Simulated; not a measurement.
All-electron atom: Cu27+ in [He].

Calculated with a radial shooting solver on a logarithmic mesh with Libxc functionals: scalar-relativistic Kohn-Sham, LDA (Slater exchange, Perdew-Wang correlation), spin-polarised, spherical densities, finite nucleus; Fermi nuclear charge, rms radius 3.8823 fm.

Energy parts (Ry):
part                       energy
total                 -1660.00496
kinetic                1697.34396
electron-nucleus      -3398.28512
Hartree                  72.65898
exchange-correlation    -31.72278

Orbitals (lengths in bohr, moments of r in powers of bohr; r(90%) holds 90 % of the orbital's charge):
| orbital | occ. | eigenvalue (Ry) | <r> | <1/r> | r(90%) | <r^4> |
|---|---|---|---|---|---|---|
| 1s | 2 | -798.8914 | 0.05174 | 29.30 | 0.0923 | 0.00003278 |
| 2s | 0 | -192.0160 | 0.2114 | 7.131 | 0.323 | 0.004497 |
| 2p | 0 | -187.6850 | 0.1793 | 7.002 | 0.288 | 0.002823 |

The highest occupied level is 1s at -10869.5 eV. The electron density at the nucleus is 2.03e+04 e/bohr^3 (large components only). The density falls to 0.001 e/bohr^3 at r = 0.29 bohr. For comparison, the ionisation energy in NIST's Atomic Spectra Database is 11062.4 eV (theoretical). In exact Kohn-Sham theory the highest level is minus the ionisation energy, but local and semilocal functionals leave it too shallow, through self-interaction and a potential that decays too fast; potentials with the right tail come closer. Summed over all electrons, <r^2> = 0.007182 bohr^2, which gives a Langevin (diamagnetic) susceptibility term of -0.00569 x 10^-6 cm^3/mol.

Timing: the calculation behind this took 0.02 s of wall time on one thread (processor not recorded).
